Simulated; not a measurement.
Mo5+, configuration [Kr] 5p1 (not the ground configuration).

All-electron calculation, scalar-relativistic Kohn-Sham, PBEsol, spin-polarised, spherical densities, finite nucleus; open shells are filled with parallel spins first (spin-orbit coupling, left out, can overturn this in heavy ions); Fermi nuclear charge, rms radius 4.4091 fm. Program: a radial shooting solver on a logarithmic mesh with Libxc functionals.

Energy parts (eV):
total: -109943.396
kinetic: 113359.972
electron-nucleus: -262343.813
Hartree: 42275.162
exchange-correlation: -3234.716

Orbitals (lengths in bohr, moments of r in powers of bohr):
orbital  occ.  eigenvalue (eV)      <r^4>
1s up       1        -19883.38  7.220e-06
1s down     1        -19883.34  7.220e-06
2s up       1        -2872.980   0.001337
2s down     1        -2872.954   0.001337
2p up       3        -2576.851  0.0009580
2p down     3        -2576.810  0.0009580
3s up       1        -549.6916    0.06871
3s down     1        -549.6437    0.06869
3p up       3        -452.6734    0.07573
3p down     3        -452.6193    0.07570
3d up       5        -294.8581    0.08226
3d down     5        -294.8014    0.08220
4s up       1        -133.4522      2.427
4s down     1        -133.2581      2.413
4p up       3        -106.1017      3.516
4p down     3        -105.8757      3.471
5p up       1         -42.6044      77.24
5p down     0         -40.9307      73.68

The highest occupied level is 5p up at -42.604 eV. The spin density at the nucleus is -0.1848 e/bohr^3 (1s -0.1048, 2s 0.0204, 3s 0.0007, 4s -0.1011).

Timing: the run behind this took 0.26 s of wall time on one thread (processor not recorded).
